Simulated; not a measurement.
Input (BHLYP/def2-TZVPD):

Input:
```yaml
crystal:
  periodic: [false, false, false]
  atoms:
    - {symbol: B, position_ang: [-0.21756151, -0.02968215, -0.05443514]}
    - {symbol: H, position_ang: [0.43587359, -0.51872381, 0.89116301]}
    - {symbol: H, position_ang: [0.65193396, 0.66713454, -0.61898733]}
basis:
  gaussian:
    orbitals: def2-TZVPD
hamiltonian:
  xc: {name: BHLYP}
total_charge: -1
output: {forces: true}
```

End of the output:

```
WARN dft: RAYON_NUM_THREADS=1 ignored (pool sized by the plan → 1); use --threads N
Functional definition: BHLYP
integrals: 0.00 GiB planned
309 factors; their error is unknown
mean field: 0.08 GiB planned
mean field evaluation 1: about -705.1148 eV, gradient 6.5e0 eV
mean field evaluation 2: about -705.3345 eV, gradient 2.3e0 eV
mean field evaluation 4: about -705.3683 eV, gradient 1.8e-1 eV
mean field evaluation 8: about -705.3663 eV, gradient 3.0e-3 eV
mean field -705.36634750 eV, -25.9217351561 hartree, gradient 5.2e-5 eV, S^2 0.000000; 0 other end points of the search recorded, 0 dependent functions left out
the calculation of the forces begins
reference -705.36648994 eV, -25.9217403908 hartree; 4, 4 occupied and 51, 51 virtual orbitals, 309 factors
Total energy: -705.36648994 eV, -25.9217403908 hartree
Atom 0 at    -0.217562    -0.029682    -0.054435 Å, force     0.372566     0.050830     0.093218 eV/Å
Atom 1 at     0.435874    -0.518724     0.891163 Å, force    -0.169170     0.068512    -0.166222 eV/Å
Atom 2 at     0.651934     0.667135    -0.618987 Å, force    -0.203396    -0.119342     0.073004 eV/Å
Dipole moment:     0.653195     0.089116     0.163433 e Å
```
